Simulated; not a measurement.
ReO3(vinyl) (C2H3O3Re). The state is a singlet with charge 0. Geometry relaxed at r2SCAN-D4/def2-SVP.

```xyz
9

Re    0.821   -1.112   -0.218
O     0.910   -2.189    1.109
O    -0.210   -1.677   -1.461
O     2.379   -0.695   -0.792
C    -0.018    0.619    0.491
C    -1.143    1.156   -0.011
H     0.506    1.112    1.324
H    -1.693    0.697   -0.839
H    -1.553    2.088    0.398
```

In the def2 sets Re takes a core potential; there is no spin–orbit coupling.

(1) Estimate the harmonic wavenumbers at RKS r2SCAN-D4/def2-SVP (unscaled). Is this a minimum?

## Answers

(1) 73, 154, 209, 261, 305, 324, 330, 491, 575, 970, 984, 992, 999, 1002, 1022, 1241, 1404, 1621, 3119, 3132, 3231 cm⁻¹. Yes, no mode is imaginary beyond noise. Zero-point energy 134.2 kJ/mol. Run time 39 s (4 threads of Intel Xeon 6975P-C on a shared host).
